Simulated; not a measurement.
A set of 12 reactions (ligand exchange), with CCSD(T)/CBS values in kJ/mol:

```tsv
reaction	ΔE
`BN([SiH3])[SiH2]C` + CH₃OH → `BOC` + `C[SiH2]N[SiH3]`	-21.3
`CB(F)O[SiH3]` + `FC1NCO1` → `FC1OCN1[SiH3]` + `CB(O)F`	36.0
`B[SiH2]C=N` + `[OH][AlH][CH2]S` → `B[O][AlH][CH2]S` + `N=C[SiH3]`	-159.3
`CC[Si](N)(O)Cl` + NH₃ → `N[Si](N)(O)Cl` + `CC`	-71.0
`C[S][Ga]([Cl])[Cl]` + `CC(C)N` → `CC(C)[NH][Ga]([Cl])[Cl]` + CH₃SH	39.6
`BNB` + `[SiH3]C[AsH2]` → `B[AsH]C[SiH3]` + `BN`	76.0
`CO[Si](Cl)(Cl)[SeH]` + H–F → `CO[Si](F)(Cl)Cl` + H₂Se	-81.4
`[BH2][SnH2][CH2]F` + `C=CS` → `BSC=C` + `F[CH2][SnH3]`	-117.6
`CB[SiH3]` + `O[SiH2]S` → `O[SiH2]S[SiH3]` + `BC`	-79.9
`[SiH3]/C=C\CCl` + `OB(O)[SiH3]` → `OB([SiH3])O[SiH3]` + `C=CCCl`	-105.0
`CBNC[SiH3]` + `O[Si](O)(O)F` → `O[Si](O)(F)O[SiH3]` + `CBNC`	-120.2
`[CH3][GaH][S]S` + `C=N` → `C=[N][GaH][CH3]` + `SS`	73.7
```

Program: an electronic-structure code. Geometries: PBE0-D4/def2-TZVP. ΔE: electronic, gas phase. CCSD(T)/CBS is the MP2 limit (def2-TZVPP, def2-QZVPP) plus CCSD(T) − MP2 in def2-TZVPP, frozen cores. This one scheme is used for every species. DFT in def2-TZVPP. Elements past krypton have def2 core potentials. For As, Ga, Se, Sn outer-core shells are correlated without core-valence functions, which leaves a few kJ/mol of doubt a bond. Scalar relativity is left out up to krypton. Each species was taken in one conformer, which may not be the lowest.

(1) Give the mean, mean absolute and largest difference (level minus CCSD(T)/CBS, kJ/mol) for: r2SCAN-D4, PBE0-D4, ωB97M-V, B2PLYP, r2SCAN, PBE0, HF/def2-TZVPP, CCSD(T)/def2-TZVPP, HF/def2-QZVPP, MP2/def2-QZVPP, SCS-MP2/def2-QZVPP, HF/CBS(def2), MP2/CBS(def2), CCSD/CBS(def2). (Best estimate.)

The largest T1 diagnostic in the set is 0.015, for `C=[N][GaH][CH3]` (customary mark 0.02).

CCSD(T)/CBS is a level of theory with its own doubt, and the functionals carry their triple-zeta basis error, so these figures describe this set and don't rank the functionals.

Answers

(1) The calculation gave: 
```tsv
level	mean	mean absolute	largest
r2SCAN-D4	-1.1	4.3	-10.4
PBE0-D4	2.9	5.4	9.8
ωB97M-V	-1.0	3.3	-8.9
B2PLYP	-3.5	5.5	-14.2
r2SCAN	-1.3	4.7	-11.0
PBE0	2.1	5.2	9.9
HF/def2-TZVPP	-8.1	15.3	-37.2
CCSD(T)/def2-TZVPP	-1.0	2.0	-7.7
HF/def2-QZVPP	-8.9	16.3	-39.9
MP2/def2-QZVPP	-1.7	3.0	-10.3
SCS-MP2/def2-QZVPP	-3.2	4.4	-8.5
HF/CBS(def2)	-9.0	16.4	-40.3
MP2/CBS(def2)	-1.0	3.2	-11.8
CCSD/CBS(def2)	-0.9	2.5	-5.4
```

Wall-clock times of runs on species here (2 to 15 atoms): PBE0-D4/def2-TZVPP single point (48 runs), 0.15 to 13 s each on 2 to 4 threads, plus one NVIDIA H100 GPU for 3 of the runs; wB97M-V/def2-TZVPP single point (48 runs), 0.55 to 31 s each on 2 to 4 threads, plus one NVIDIA H100 GPU for 3 of the runs; MP2/def2-QZVPP single point (37 runs), 3.6 to 45 s each on 2 to 4 threads, plus one NVIDIA H100 GPU for 4 of the runs; PBE0-D4/def2-TZVP vibrational analysis (38 runs), 1.2 s to 4.8 min each on 2 to 4 threads, plus one NVIDIA H100 GPU for 3 of the runs. They ran on various AMD EPYC, Arm Neoverse and Intel Xeon processors (where recorded). Some hosts and some GPUs were shared with other jobs. The program was a development build.
